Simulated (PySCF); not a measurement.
C₃H₈GeSi, SMILES CC1=[CH][GeH2][SiH2]1. Heavy atoms are numbered as in [CH3:1][C:2]1=[CH:3][GeH2:4][SiH2:5]1. Hydrogens are named by the atom that carries them.

Coordinates come from a PBE0-D3(BJ)/def2-SVP optimisation. The structure was generated by enumeration, and PubChem lists no compound with its InChIKey, so it may never have been made.

The numbers are results of ωB97X/def2-TZVP in PySCF, not measurements.

ESP charges are fitted to the potential on shells at 1.4 to 2.0 van der Waals radii. Atomic charges (e), one atom of each kind:

| atom | meta-Löwdin | ESP fit | IAO |
|---|---|---|---|
| C1 (CH3) | -0.33 | -0.64 | -0.41 |
| C2 | -0.17 | 0.25 | -0.22 |
| C3 (CH) | -0.31 | -0.36 | -0.38 |
| Ge4 (GeH2) | 0.27 | 0.12 | 0.37 |
| Si5 (SiH2) | 0.39 | 0.06 | 0.50 |
| H on C1 | 0.12 | 0.18 | 0.15 |
| H on C3 | 0.11 | 0.17 | 0.14 |
| H on Ge4 | -0.06 | -0.03 | -0.09 |
| H on Si5 | -0.09 | -0.04 | -0.12 |
